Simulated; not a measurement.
The numbers below are computed, except where a source is named.
Nd4+, 56 electrons, occupied as [Xe] 4f2.

Code: a radial shooting solver on a logarithmic mesh with Libxc functionals. Model: scalar-relativistic Kohn-Sham, BLYP, spin-polarised, spherical densities, finite nucleus; open shells are filled with parallel spins first (spin-orbit coupling, left out, can overturn this in heavy ions); Fermi nuclear charge, rms radius 4.9123 fm.

Energy parts (eV):
total: -261810.60
kinetic: 278643.32
electron-nucleus: -633005.49
Hartree: 98569.46
exchange-correlation: -6017.89

Orbitals (lengths in bohr, moments of r in powers of bohr; <r^-3> diverges for s and p1/2):
orbital	occ.	eigenvalue (eV)	<r^-3>
1s down	1	-43453.61	-
1s up	1	-43453.61	-
2s up	1	-7071.995	-
2s down	1	-7071.986	-
2p up	3	-6328.023	9017
2p down	3	-6328.017	9017
3s up	1	-1576.601	-
3s down	1	-1575.930	-
3p up	3	-1341.967	1834
3p down	3	-1341.300	1836
3d up	5	-1016.047	250.3
3d down	5	-1015.529	250.5
4s up	1	-355.4100	-
4s down	1	-353.6196	-
4p up	3	-278.1499	405.3
4p down	3	-276.3665	405.2
4d up	5	-168.1675	46.17
4d down	5	-166.4101	46.12
5s up	1	-83.2369	-
5s down	1	-82.3357	-
5p up	3	-62.6570	67.63
5p down	3	-61.9713	66.25
4f up	2	-50.2838	6.153
4f down	0	-48.7026	6.086

The highest occupied level is 4f up at -50.284 eV. The electron density at the nucleus is 4.726e+05 e/bohr^3 (large components only). Summed over all electrons, <r^2> = 33.91 bohr^2, which gives a Langevin (diamagnetic) susceptibility term of -26.9 x 10^-6 cm^3/mol. The density falls to 0.001 e/bohr^3 at r = 3.24 bohr.

Time and hardware: the calculation behind this needed 0.21 s on one thread (processor not recorded).
